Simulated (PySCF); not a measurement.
C₂H₆Se, charge -1, doublet, at the geometry of the source list (a state made from the parent by changing its charge; the spin is typed, not shown lowest) (in this run its highest filled SCF level lies above zero, so its values depend strongly on the basis, on diffuse functions most of all); SCAN/6-31G in PySCF.

This input is right and runs as meant.

The PySCF input:
```python
from pyscf import gto, scf, dft

mol = gto.Mole()
mol.atom = '''
    C     1.455800   -0.052900    0.033900
    Se    0.050900    0.470700   -1.214200
    C    -1.456800    0.057000   -0.046900
    H     1.402100   -1.125500    0.210300
    H     2.411400    0.204500   -0.418700
    H     1.327300    0.495600    0.965300
    H    -1.379900   -0.977700    0.277400
    H    -2.368000    0.203200   -0.617200
    H    -1.443000    0.725100    0.810100
'''
mol.basis = '6-31g'
mol.charge = -1
mol.spin = 1
mol.verbose = 4
mol.build()

mf = dft.UKS(mol)
mf.xc = 'scan'
mf.kernel()
mf.analyze()
```

It converges to -2481.02634 Eh.

Edit:
```diff
 mf.xc = 'scan'
-mf.kernel()
-mf.analyze()
+mf.kernel
+print('E =', mf.e_tot)
```

What happens when this is run?

mf.kernel was named but not called. No SCF is run; the script ends without an error and prints an energy of 0.

Edit:
```diff
 mol.atom = '''
-    C     1.455800   -0.052900    0.033900
-    Se    0.050900    0.470700   -1.214200
-    C    -1.456800    0.057000   -0.046900
-    H     1.402100   -1.125500    0.210300
-    H     2.411400    0.204500   -0.418700
-    H     1.327300    0.495600    0.965300
-    H    -1.379900   -0.977700    0.277400
-    H    -2.368000    0.203200   -0.617200
-    H    -1.443000    0.725100    0.810100
+C     1.45580000   -0.05290000    0.03390000
+Se    0.05090000    0.47070000   -1.21420000
+C    -1.45680000    0.05700000   -0.04690000
+H     1.40210000   -1.12550000    0.21030000
+H     1.32730000    0.49560000    0.96530000
+H    -1.37990000   -0.97770000    0.27740000
+H    -2.36800000    0.20320000   -0.61720000
+H    -1.44300000    0.72510000    0.81010000
 '''
```

Predict the outcome of the edited job.

The line of atom 5 (H) was lost. The program stops before any SCF cycle: `RuntimeError: Electron number 52 and spin 1 are not consistent`.

Edit:
```diff
 mol.charge = -1
-mol.spin = 1
 mol.build()
```

Predict the outcome of the edited job.

spin was left out for an open shell. The program stops before any SCF cycle: `RuntimeError: Electron number 53 and spin 0 are not consistent`.
